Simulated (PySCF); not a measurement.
Screening by computed properties: pick the candidate that meets the target.

Each SMILES stands for a single optimised conformer of the isolated species, non-relativistic unless stated; the electronic structure was computed with PySCF and density fitting.

The conformers computed, where there is a choice (atom-mapped SMILES and torsion angles):
- `[CH2:1]=[C:2]([Cl:3])[C:4](=[O:5])[O:6][CH2:7][CH3:8]`: C1–C2–C4–O5 1°, C2–C4–O6–C7 -179°, C4–O6–C7–C8 179°
- `[CH2:1]=[CH:2][CH2:3][SiH2:4][C:5]#[C:6][SiH2:7][CH2:8][C:9]#[N:10]`: C1–C2–C3–Si4 -105°, C2–C3–Si4–C5 -178°, C6–Si7–C8–C9 180°
- `[F:1][CH2:2][c:3]1[n:4][cH:5][nH:6][n:7]1`: F1–C2–C3–N4 93°
- `[CH3:1][C@H:2]([CH2:3][F:4])[O:5][C:6]([CH3:7])([CH3:8])[SiH3:9]`: C1–C2–C3–F4 66°, C1–C2–O5–C6 -119°, C2–O5–C6–C7 -63°
- `[cH:1]1[cH:2][cH:3][c:4]([SiH:5]2[CH2:6][SiH2:7][CH2:8]2)[n:9][cH:10]1`: C3–C4–Si5–C6 49°

(1) Wanted: HOMO energy below -8 eV (PBE0/pcSseg-1) and smallest rotational constant above 0.74 GHz (GFN2-xTB), at GFN2-xTB geometries. Which candidate meets both?
A. `FCc1nc[nH]n1`
B. `[SiH2]1C[SiH](C1)c1ccccn1`
C. `C[C@H](CF)OC(C)(C)[SiH3]`
D. `C=CC[SiH2]C#C[SiH2]CC#N`
E. `C=C(Cl)C(=O)OCC`

(2) Wanted: dipole moment below 1.9 D (PBE0/pcSseg-1) and HOMO–LUMO gap above 8 eV (PBE0/pcSseg-1), at GFN2-xTB geometries. Which candidate meets both?
A. `C[C@H](CF)OC(C)(C)[SiH3]` (C6H15FOSi)
B. `CC#P` (C2H3P)
C. `C=CC[SiH2]C#C[SiH2]CC#N` (C7H11NSi2)
D. `C=C(Cl)C(=O)OCC` (C5H7ClO2)
E. `FCc1nc[nH]n1` (C3H4FN3)
F. `c1ccc([SiH]2C[SiH2]C2)nc1` (C7H11NSi2)

Results:

(1) A. Computed values:
```csv
species,HOMO energy,smallest rotational constant
FCc1nc[nH]n1,-8.13 eV,1.683 GHz
C=C(Cl)C(=O)OCC,-7.79 eV,0.811 GHz
C[C@H](CF)OC(C)(C)[SiH3],-7.54 eV,0.676 GHz
C=CC[SiH2]C#C[SiH2]CC#N,-7.43 eV,0.223 GHz
[SiH2]1C[SiH](C1)c1ccccn1,-7.04 eV,0.504 GHz
```

(2) A. Computed values:
```
                              species  dipole moment  HOMO–LUMO gap
           C=C(Cl)C(=O)OCC (C5H7ClO2)         0.80 D        6.20 eV
 C[C@H](CF)OC(C)(C)[SiH3] (C6H15FOSi)         1.55 D        8.27 eV
                         CC#P (C2H3P)         1.73 D        6.56 eV
c1ccc([SiH]2C[SiH2]C2)nc1 (C7H11NSi2)         1.99 D        6.01 eV
               FCc1nc[nH]n1 (C3H4FN3)         4.06 D        7.90 eV
  C=CC[SiH2]C#C[SiH2]CC#N (C7H11NSi2)         4.52 D        6.44 eV
```

Run times: 6 timed runs behind this (PBE0/pcSseg-1 NMR shielding; inputs of 6 to 24 atoms) needed 2.6 s to 1.7 min of wall time each (median 49 s), on one thread of various AMD EPYC and Arm Neoverse processors (where recorded). Some hosts were shared, so the times are rough.
